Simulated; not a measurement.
Removal energies from the tennessine ion Ts4+, [Rn] 5f14 6d10 7s2 7p1, by Delta-SCF beside the eigenvalue of the level emptied. Method: scalar-relativistic Kohn-Sham, PBEsol, spin-polarised, spherical densities, finite nucleus; Fermi nuclear charge, rms radius of each element as measured or else 0.836 A^(1/3) + 0.57 fm; computed with a radial shooting solver on a logarithmic mesh with Libxc functionals. Open shells are filled with parallel spins first.

removed from         final configuration  Delta-SCF (eV)  -eigenvalue (eV)
7p                    [Rn] 5f14 6d10 7s2          43.794            39.406
7s                [Rn] 5f14 6d10 7s1 7p1          66.787            61.050
6d                 [Rn] 5f14 6d9 7s2 7p1          76.774            69.406
6p            [Hg] 5f14 6p5 6d10 7s2 7p1          150.45            141.89

Time and hardware: 5 timed runs behind this took 0.5 to 0.52 s of wall time each (median 0.51 s), on one thread (processor not recorded).
